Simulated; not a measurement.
A set of 12 reactions (group exchange), with CCSD(T)/CBS values in kJ/mol:

| reaction | ΔE |
| --- | --- |
| `NC(F)(F)N[SiH3]` + `BO[SiH2]N` → `BO[SiH](N)[SiH3]` + `NC(N)(F)F` | 51.8 |
| `FC(F)(F)[O][GeH3]` + `BSC` → `BS[CH2][GeH3]` + `OC(F)(F)F` | 45.9 |
| `CO/C=C\[SeH]` + `FC[SiH2]S` → `S[SiH2]C[SeH]` + `CO/C=C/F` | -13.4 |
| `OC(F)([SiH3])S` + `[CH3][Ge]([F])([F])[Cl]` → `[F][Ge]([F])([SiH3])[Cl]` + `CC(O)(F)S` | -16.8 |
| `BN=CC` + `BC` → `BB` + `C/C=N/C` | 185.2 |
| `C[O][In]([CH3])[F]` + `CNCNC` → `C[NH][In]([CH3])[F]` + `CNCOC` | 14.7 |
| `O=C[SiH](Cl)O[SiH3]` + `OCS` → `[SiH3]O[SiH](S)Cl` + `O=CCO` | -132.1 |
| `C[SiH2]N(C)C` + `C[NH][SnH3]` → `C[SiH2][NH][SnH3]` + `CN(C)C` | -45.2 |
| `[F][Hf]([F])([Cl])[Cl]` + `CC(C)Cc1ccccc1` → `[F][Hf]([F])([Cl])[c]1ccccc1` + `CC(C)CCl` | 219.0 |
| `[BH2][Al]([NH2])[C](=C)Cl` + `CCF` → `[BH2][Al]([CH3])[NH2]` + `C=C(Cl)CF` | 13.4 |
| `[CH3][GeH2][C]#N` + `N#[C][AlH2]` → `[CH3][GeH2][AlH][C]#N` + `C#N` | 3.8 |
| `O[SiH](O)[GeH3]` + `[AlH2][SiH3]` → `[AlH2][SiH2][GeH3]` + `O[SiH2]O` | -25.9 |

Computed with an electronic-structure code on PBE0-D4/def2-TZVP structures; ΔE is electronic, products minus reactants. CCSD(T)/CBS is the MP2 limit (def2-TZVPP, def2-QZVPP) plus CCSD(T) − MP2 in def2-TZVPP, frozen cores. This one scheme is used for every species. Double bonds are as drawn, so ΔE can hold a change between cis and trans. Functionals use def2-TZVPP. B3LYP here is the variant with VWN-RPA as its local correlation; programs differ in this. def2 core potentials past Kr. For Ge, Hf, In, Se, Sn outer-core shells are correlated without core-valence functions, which leaves a few kJ/mol of doubt a bond. Scalar relativity is left out up to krypton. Each species was taken in one conformer, which may not be the lowest.

**Question.** Give the mean, mean absolute and largest difference (level minus CCSD(T)/CBS, kJ/mol) for: PBE-D4, PBE0-D4, B3LYP-D4, ωB97X-V, B2PLYP, r2SCAN, PBE0, B3LYP, MP2/def2-TZVPP, CCSD/def2-TZVPP, CCSD(T)/def2-TZVPP, HF/def2-QZVPP, SCS-MP2/def2-QZVPP, MP2/CBS(def2). (Best estimate.)

**Answer.** Computed: 
```
             level  mean  mean absolute  largest
            PBE-D4  -2.4            6.3    -21.4
           PBE0-D4  -2.5            4.8    -15.2
          B3LYP-D4   2.2            3.4      8.6
           ωB97X-V   0.9            3.6      9.2
            B2PLYP   2.6            3.1      9.8
            r2SCAN   0.0            4.6     -8.1
              PBE0  -2.3            4.5    -14.2
             B3LYP   2.5            4.4     12.5
    MP2/def2-TZVPP   1.7            3.9      9.0
   CCSD/def2-TZVPP   0.5            1.8      5.3
CCSD(T)/def2-TZVPP   0.2            1.3      4.2
     HF/def2-QZVPP   4.9            8.8     24.3
SCS-MP2/def2-QZVPP   3.0            3.4     11.2
     MP2/CBS(def2)   1.5            3.7      8.7
```

The largest T1 diagnostic in the set is 0.016, for `C[O][In]([CH3])[F]` (customary mark 0.02).

CCSD(T)/CBS is a level of theory with its own doubt, and the functionals carry their triple-zeta basis error, so these figures describe this set and don't rank the functionals.

Wall times of runs on species here (3 to 24 atoms): PBE-D4/def2-TZVPP single point (48 runs), 0.35 to 7.5 s each on 2 to 4 threads, plus one NVIDIA H100 GPU for 3 of the runs; B3LYP-D4/def2-TZVPP single point (48 runs), 0.35 to 40 s each on 2 to 4 threads, plus one NVIDIA H100 GPU for 3 of the runs; CCSD(T)/def2-QZVPP single point (4 runs), 3.6 to 38 s each on 2 threads, plus one NVIDIA H100 GPU for 2 of the runs; MP2/def2-QZVPP single point (44 runs), 3.2 to 61 s each on 2 to 4 threads, plus one NVIDIA H100 GPU for 4 of the runs; PBE0-D4/def2-TZVP relaxation (48 runs), 1.3 s to 4.2 min each on 2 to 4 threads, plus one NVIDIA H100 GPU for 4 of the runs; PBE0-D4/def2-TZVP vibrational analysis (36 runs), 3.6 s to 5 min each on 2 to 4 threads, plus one NVIDIA H100 GPU for 3 of the runs. They ran on various AMD EPYC, Arm Neoverse and Intel Xeon processors (where recorded). Some hosts and some GPUs were shared, and the program was a development build.
